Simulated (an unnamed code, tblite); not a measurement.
Cost and result up the ladder for Si(vinyl)(NCO)3 (C₅H₃N₃O₃Si) (15 atoms). Total charge 0; singlet. Geometry: PBE-D4/def2-SVP.

```xyz
15

Si    0.183    0.010   -0.227
C    -0.483   -1.381    0.796
C    -1.336   -1.198    1.824
H    -0.162   -2.407    0.540
H    -1.683   -0.192    2.115
H    -1.724   -2.043    2.419
N    -0.270   -0.159   -1.877
C    -0.668   -0.335   -3.006
O    -1.048   -0.504   -4.111
N     1.901    0.048   -0.180
C     3.108    0.091   -0.105
O     4.285    0.127   -0.035
N    -0.423    1.507    0.363
C    -0.697    2.661    0.610
O    -0.983    3.775    0.874
```

The unnamed code on 2 threads of AMD EPYC 7R13 on a shared host and a share (18 GiB) of an NVIDIA H100 80GB HBM3; xTB runs through tblite. Times are rough, summed over both states, and most runs start from the orbitals of an earlier one. PBE0-D4/def2-TZVP serves as the yardstick here, not as an exact answer. The other state is a doublet.

The xTB rows come from tblite. HOMO above LUMO, or a gap near zero within one spin, warns that the state may not be the lowest or that an electron is smeared out.

Raw xTB energies of ions are shifted by several eV.

```json
{"level": "GFN2-xTB", "functions": "56", "wall time": "–", "vertical IE (eV)": "14.32", "difference from PBE0-D4/def2-TZVP (eV)": "4.07", "remarks": "–"}
{"level": "GFN1-xTB", "functions": "59", "wall time": "–", "vertical IE (eV)": "15.27", "difference from PBE0-D4/def2-TZVP (eV)": "5.02", "remarks": "–"}
{"level": "PBE-D4/def2-TZVP (with forces)", "functions": "396", "wall time": "7.1 s", "vertical IE (eV)": "9.66", "difference from PBE0-D4/def2-TZVP (eV)": "-0.58", "remarks": "gap within one spin near zero (+1 doublet)"}
{"level": "revPBE-D4/def2-TZVP", "functions": "396", "wall time": "11 s", "vertical IE (eV)": "9.63", "difference from PBE0-D4/def2-TZVP (eV)": "-0.62", "remarks": "gap within one spin near zero (+1 doublet)"}
{"level": "PBE0-D4/def2-TZVP", "functions": "396", "wall time": "21 s", "vertical IE (eV)": "10.25", "difference from PBE0-D4/def2-TZVP (eV)": "0.00", "remarks": "–"}
```
